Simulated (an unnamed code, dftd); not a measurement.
Species: C$_{5}$H$_{6}$, charge 0, singlet. C5H6 (SMILES C#CC1CC1).
B3LYP-D3(BJ)/def2-TZVP minimum from the unnamed code:
```
C
H 1 1.0832
C 1 1.4328 2 114.73
C 3 1.2014 2 152.83 1 -180.00
H 4 1.0618 2 162.42 1 -180.00
C 1 1.5159 2 116.05 3 -146.70
H 6 1.0805 1 116.77 2 145.23
H 6 1.0812 7 115.00 1 142.92
C 6 1.4952 7 118.09 8 147.99
H 9 1.0805 6 118.09 7 0.00
H 9 1.0812 10 115.00 6 147.99
```

Property: enthalpy of formation at 298 K (by atomisation, with harmonic B3LYP-D3(BJ) thermal terms and the atoms' measured values of the G2/97 table; no spin-orbit terms), in kJ/mol. UHF or UKS for unpaired electrons; spin-orbit terms are left out. Cores are frozen in correlated methods. Rows without X2C or -DK are non-relativistic. CBS(X,Y): correlation extrapolated as X^-3, Hartree-Fock from the larger set. A bracket is a step between two methods taken in the basis named. Functionals run without relativity, which enters their misses. '+ core + X2C': CCSD(T) terms for core correlation (cc-pwCVTZ) and scalar relativity (cc-pVTZ-DK). For partners of very few electrons the exact lower level stands in for a higher one.

```
level                                                                            program  enthalpy of formation at 298 K (kJ/mol)  difference against the last row
------------------------------------------------------------------------  --------------  ---------------------------------------  -------------------------------
r2SCAN/def2-TZVPD                                                                unnamed                                    290.9                             -0.5
PBE0-D3(BJ)/def2-TZVPD                                                   unnamed + dftd3                                    240.2                            -51.2
PBE0-D4/def2-TZVPD                                                       unnamed + dftd4                                    241.4                            -50.0
PBE0/def2-TZVPD                                                                  unnamed                                    257.1                            -34.3
r2SCANh-D4/def2-TZVPD                                                    unnamed + dftd4                                    312.6                             21.2
CCSD(T)/cc-pVTZ                                                                  unnamed                                    426.9                            135.5
CCSD(T)/CBS(cc-pVTZ,cc-pVQZ) + core + X2C                                        unnamed                                    294.2                              2.8
CCSDT(Q)/cc-pVDZ                                                                 unnamed                                    664.0                            372.6
CCSD(T)/CBS(cc-pVTZ,cc-pVQZ) + [CCSDT(Q) - CCSD(T)]/cc-pVDZ + core + X2C         unnamed                                    291.4                              0.0
```
